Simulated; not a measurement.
The numbers below are computed, except where a source is named.
Species: the radon ion Rn2+. Configuration: [Hg] 6p4. Code: a radial shooting solver on a logarithmic mesh with Libxc functionals. Model: Dirac Kohn-Sham, PBE, spin-unpolarised, spherical densities, finite nucleus; open shells fill j = l - 1/2 first; Fermi nuclear charge, rms radius 5.6915 fm.

Radial electron density D(r) = 4 pi r^2 rho(r):

| r (bohr) | D(r) (e/bohr) |
|---|---|
| 0.001068 | 17.66 |
| 0.001243 | 21.74 |
| 0.001436 | 26.34 |
| 0.001671 | 32.06 |
| 0.001946 | 38.77 |
| 0.002265 | 46.51 |
| 0.002616 | 54.80 |
| 0.003046 | 64.49 |
| 0.003545 | 74.99 |
| 0.004128 | 85.99 |
| 0.004767 | 96.47 |
| 0.005549 | 107.0 |
| 0.00646 | 116.2 |
| 0.007521 | 123.4 |
| 0.008686 | 127.7 |
| 0.01011 | 129.0 |
| 0.01177 | 127.1 |
| 0.0137 | 122.9 |
| 0.01583 | 118.0 |
| 0.01842 | 114.3 |
| 0.02145 | 114.3 |
| 0.02497 | 119.9 |
| 0.02884 | 130.5 |
| 0.03357 | 144.7 |
| 0.03908 | 157.5 |
| 0.0455 | 163.5 |
| 0.05255 | 160.1 |
| 0.06117 | 148.6 |
| 0.07121 | 135.7 |
| 0.0829 | 130.5 |
| 0.09574 | 136.6 |
| 0.1115 | 149.5 |
| 0.1298 | 156.1 |
| 0.1511 | 145.7 |
| 0.1745 | 122.5 |
| 0.2031 | 99.04 |
| 0.2364 | 91.65 |
| 0.2752 | 100.0 |
| 0.3179 | 108.0 |
| 0.3701 | 101.7 |
| 0.4308 | 80.11 |
| 0.5015 | 55.70 |
| 0.5792 | 40.24 |
| 0.6743 | 33.21 |
| 0.785 | 29.97 |
| 0.9139 | 25.48 |
| 1.055 | 19.60 |
| 1.229 | 13.66 |
| 1.43 | 9.404 |
| 1.665 | 6.763 |
| 1.923 | 5.029 |
| 2.239 | 3.476 |
| 2.606 | 2.117 |
| 3.034 | 1.090 |
| 3.504 | 0.4861 |
| 4.079 | 0.1679 |
| 4.749 | 0.04496 |
| 5.529 | 0.008889 |
| 6.385 | 0.001388 |
| 7.433 | 0.0001329 |

D(r) has 4 maxima, at r = 0.00995, 0.0462, 0.129, 0.326 bohr, and minima at 0.0200, 0.0822, 0.233 bohr, inside which lie 2.05, 11.00, 30.17 electrons.

Timing: the run behind this took 0.16 s of wall time on one thread (processor not recorded).
